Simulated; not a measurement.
PBE against CCSD(T) for WH4. Each level is taken at its own relaxed geometries (where no basis is named, def2-TZVP with def2 ECPs; no orbitals frozen; DFT functionals carry a dispersion term only where D3 is named).

The structure compared is the lowest at CCSD(T) among those that both levels reach and that pass the checks made (modes over 15 cm⁻¹, clear bonding, no singlet with degenerate open orbitals and, where defined, T1 under 0.022 for singlets or 0.03 for open shells and <S²> within 0.1 of the pure value). Its geometry at PBE:

```xyz
5

W      0.0001     0.0000     0.0003
H      1.6699     0.0039     0.3746
H     -0.3913     1.4165    -0.8762
H     -0.9101    -0.0441     1.4487
H     -0.3685    -1.3762    -0.9473
```
Charge 0, spin multiplicity 3.

```tsv
quantity	PBE	r2SCAN	r2SCANh	B3LYP (VWN5)	PBE0	CAM-B3LYP	MP2	CCSD(T)
mean W–H bond of the triplet (Å)	1.711	1.706	1.704	1.712	1.704	1.708	1.698	(withheld)
highest mode of the triplet (cm⁻¹)	1974	2013	2027	2000	2026	2032	2095	(withheld)
harmonic zero-point energy of the triplet (kcal/mol)	15.52	15.92	16.01	15.70	15.90	15.85	16.23	(withheld)
```

### Question
Estimate the withheld CCSD(T) values from the levels shown.

### Answer

- mean W–H bond of the triplet (Å), CCSD(T): 1.712
- highest mode of the triplet (cm⁻¹), CCSD(T): 2031
- harmonic zero-point energy of the triplet (kcal/mol), CCSD(T): 15.75

PBE − CCSD(T): mean W–H bond of the triplet (Å) -0.001; highest mode of the triplet (cm⁻¹) -57; harmonic zero-point energy of the triplet (kcal/mol) -0.23.

Open shells are unrestricted. CCSD(T) started from a stationary point reached with r2SCANh/def2-TZVP with def2 ECPs; MP2 started from a stationary point reached with r2SCANh/def2-TZVP with def2 ECPs. Only some starts were tried; other isomers or loose complexes may lie lower. Multiplicity 1 is left out (T1 = 0.031 at CCSD(T)). Modes are matched by rank, not by symmetry. The multiplicity alone is fixed; the levels may sit in different spatial states. 

CCSD(T) is a level with limits of its own, so these are differences from it and not errors. Differences are taken before rounding.
Like structures have the same bonds, angles within 12° and torsions within 30°; open shells and d-metal species must also agree within 0.045 Å and 12 % in the top mode, and such a diatomic may not be both longer by over 0.015 Å and stiffer by over 3 % at one level, to screen out the grossest mismatches of electronic state.
Spin–orbit coupling is left out, which matters for heavy atoms.
CCSD(T): Frozen orbitals beyond the core potentials: 0.
Bonds are judged by distance (1.2 times the sum of covalent radii, 1.32 for bridging hydrogen, 1.5 where pieces are held stiffly; atoms across a flat four-ring of two O, N, S or halogen bridges, and doubly bridged s-block atoms, are not joined).
